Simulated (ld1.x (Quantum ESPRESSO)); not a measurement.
# Plane-wave convergence, ultrasoft potential for polonium

Po (Z = 84), ultrasoft, made with ld1.x (Quantum ESPRESSO) 7.5 (PBE, scalar-relativistic). Core [Kr] 4d10 4f14 5s2, reference 5p6 5d10 6s2 6p4. Waves: 6s (bound): rcut 1.35, rcutus 1.85 bohr; 6s channel at -0.6 Ry: rcut 1.35, rcutus 1.85 bohr; 5p (bound): rcut 1.20, rcutus 1.35 bohr; 6p (bound): rcut 1.20, rcutus 1.35 bohr; 5d (bound): rcut 0.95, rcutus 1.05 bohr; 5d channel at -1.85 Ry: rcut 0.95, rcutus 1.05 bohr. Local part: all-electron potential smoothed inside 0.95 bohr (lloc = -1). Core correction: none. Augmentation charge: PSQ, radius 0.75 bohr.

The pseudo-atom Hamiltonian at the reference potential is diagonalised in spherical Bessel functions j_l(qr) that vanish at 20 bohr, with q² up to the cutoff. All-electron valence levels (Ry): 6s -1.2430, 5p -7.8046, 6p -0.4132, 5d -2.4423.

Q: How do the lowest levels (Ry) of each channel move with the cutoff, and are there ghosts?

A:

```csv
cutoff (Ry),s #1,s #2,p #1,p #2,d #1,f #1,f #2,Σ f·Δε (mRy)
8,-4.3080,-1.2027,-4.7092,-0.1181,-0.3514,0.1110,0.2312,40745.9
21,-66.3557,-1.2427,-7.4659,-0.3163,-1.6577,0.1110,0.2310,10269.7
45,-90.7546,-1.2430,-7.8025,-0.3961,-2.3551,0.1110,0.2308,957.0
80,-93.3357,-1.2430,-7.8045,-0.4130,-2.4381,0.1110,0.2306,46.7
140,-93.4784,-1.2431,-7.8047,-0.4132,-2.4422,0.1110,0.2305,3.6
260,-93.4813,-1.2431,-7.8047,-0.4132,-2.4425,0.1110,0.2305,0.4
400,-93.4814,-1.2431,-7.8047,-0.4132,-2.4425,0.1110,0.2305,0.0
```

Result: ghost state, extra bound levels that the all-electron valence spectrum of the same l lacks: s at -1271.9 eV (a true bound ghost makes a file unfit for plane-wave use); 10 mRy is reached at 100 Ry and 1 mRy at 200 Ry.

Cost: the calculation behind this took 2.4 s on one thread (processor not recorded).
